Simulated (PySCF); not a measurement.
What settings do to a single point of Bi(CH3)4F

The sound run of Bi(CH3)4F (singlet) uses PySCF 2.14.0, RKS r2SCAN, Bi def2-SVP with ECP60, C def2-SVP, H def2-SVP, F def2-SVP; non-relativistic Hamiltonian with scalar-relativistic core potentials where named; density fitting; no spin-orbit coupling, grid (50, 194), threshold 1e-8 Eh and 55 cycles, at the relaxed geometry:

```xyz
18

Bi    0.0691    0.1197    0.0101
C    -0.1074   -0.1860    2.2596
H    -1.1782   -0.2423    2.4918
H     0.3792   -1.1415    2.4918
H     0.3808    0.6595    2.7651
C    -0.1818   -0.3149   -2.2110
H    -1.2599   -0.3842   -2.4019
H     0.2877    0.4983   -2.7827
H     0.2972   -1.2833   -2.4019
C     2.3394    0.3589   -0.0330
H     2.6312    0.8650   -0.9641
H     2.6579    0.9404    0.8441
H     2.7833   -0.6465    0.0027
C    -0.8588    2.2054   -0.0330
H    -0.5664    2.7112   -0.9641
H    -1.9515    2.0872    0.0027
H    -0.5146    2.7720    0.8441
F    -0.9941   -1.7218    0.0796
```

There Bi1 has a Mulliken charge of 0.94 e and the dipole about the centre of mass is 3.55 D. Each run below changes one thing and starts from free metal ions and neutral atoms unless it says otherwise; with 55 cycles, smearing, a level shift and second-order steps follow where DIIS fails, and their cycles count. Energy shifts count from the sound run.

```json
{"change": "C2 put 0.5 Å from Bi1, limit 60 cycles", "outcome": "converged", "cycles": "23", "energy shift (eV)": "961.03", "largest force component (eV/Å)": "5281.35", "charge on Bi1 (e)": "3.04", "dipole about the centre of mass (D)": "6.84"}
{"change": "threshold 1e-05", "outcome": "converged", "cycles": "7", "energy shift (eV)": "0.0000", "largest force component (eV/Å)": "0.01", "charge on Bi1 (e)": "0.94", "dipole about the centre of mass (D)": "3.56"}
{"change": "start from the bare core Hamiltonian, limit 74 cycles", "outcome": "converged", "cycles": "17", "energy shift (eV)": "0.0000", "largest force component (eV/Å)": "0.01", "charge on Bi1 (e)": "0.94", "dipole about the centre of mass (D)": "3.55"}
```

**Question.** How does the run with this change end: all coordinates × 0.94?

**Answer.** outcome converged, cycles 9, energy shift (eV) 1.67, largest force component (eV/Å) 2.68, charge on Bi1 (e) 0.86, dipole about the centre of mass (D) 3.28.

Unsound on purpose, so not properties of the compound: C2 put 0.5 Å from Bi1, limit 60 cycles.

Forces carry noise of the integration grid, about 0.01 to 0.03 eV/Å.

No frequency check is given that shows the relaxed geometry to be a minimum.

Run times: 6 timed runs behind this (inputs of 18 atoms) took 26 s to 11 min of wall time each (median 44 s), on 4 threads of AMD EPYC (Zen 3). The hosts were shared with other jobs, which can slow a run.
